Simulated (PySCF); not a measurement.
A PySCF script (with the pyscf-properties extension) for the spin–spin couplings of `FB(F)C[AsH2]`, CH₄AsBF₂, on a PBE0-D3(BJ)/def2-SVP geometry:

```python
import basis_set_exchange as bse
import numpy as np
from pyscf import gto, dft
from pyscf.data import nist
from pyscf.prop import ssc

atoms = """
F    -1.118662    0.950863    1.710330
B    -0.983646    0.857325    0.396163
F    -1.206655    1.966438   -0.290771
C    -0.541829   -0.453587   -0.297478
As    1.452487   -0.459996   -0.398616
H    -0.897987   -0.533690   -1.333944
H    -0.825249   -1.358412    0.257352
H     1.578609    0.973465   -0.910038
H     1.676276   -0.019375    1.046313
"""
names = {"F": "pcJ-1", "B": "pcJ-1", "C": "pcJ-1", "As": "pcSseg-1", "H": "pcJ-1"}
basis = {el: gto.basis.parse(bse.get_basis(n, elements=[el], fmt="nwchem")) for el, n in names.items()}
mol = gto.M(atom=atoms, basis=basis, charge=0, verbose=0)
mf = dft.RKS(mol, xc="B3LYP")
mf.grids.level = 2
mf.grids.alignment = dft.numint.BLKSIZE   # the property module wants whole blocks of grid points
mf.conv_tol = 1e-9
mf.kernel()

sc = ssc.RKS(mf)
sc.with_fcsd = True   # Fermi contact and spin-dipole together
sc.max_cycle_cphf = 60
g = {"B": 1.7924326, "C": 1.4048236, "F": 5.257736, "H": 5.58569468}   # nuclear g factors of 11B, 13C, 19F, 1H
sc.nuc_pair = [(i, j) for i in range(mol.natm) for j in range(i + 1, mol.natm)
               if mol.atom_pure_symbol(i) in g and mol.atom_pure_symbol(j) in g]
K = sc.kernel()
unit = nist.HARTREE2J / nist.PLANCK * (0.5 * nist.E_MASS / nist.PROTON_MASS) ** 2
for (i, j), k in zip(sc.nuc_pair, K):
    a, b = mol.atom_pure_symbol(i), mol.atom_pure_symbol(j)
    J = unit * g[a] * g[b] * np.trace(k) / 3
    if abs(J) >= 1:
        print("%s%d %s%d %8.1f Hz" % (a, i, b, j, J))
```

**Question.** What does it print?

**Answer.** 
```
F0 B1   -129.6 Hz
F0 F2   -196.2 Hz
F0 C3     36.4 Hz
F0 H5     17.3 Hz
F0 H8      1.9 Hz
B1 F2   -128.9 Hz
B1 C3     90.7 Hz
B1 H5     -5.3 Hz
B1 H6     -5.2 Hz
B1 H7      2.8 Hz
B1 H8      2.9 Hz
F2 C3     37.0 Hz
F2 H6     17.8 Hz
F2 H7      1.9 Hz
C3 H5    140.3 Hz
C3 H6    140.7 Hz
H5 H6    -11.7 Hz
H5 H8     16.1 Hz
H6 H7     16.2 Hz
H7 H8    -11.5 Hz
```

These numbers come from an equivalent density-fitted implementation of the same equations, which agrees with the script to about 0.1 Hz, so last digits may differ.

Size and cost of the density-fitted run: 189 basis functions, of the order of 40 core-seconds.
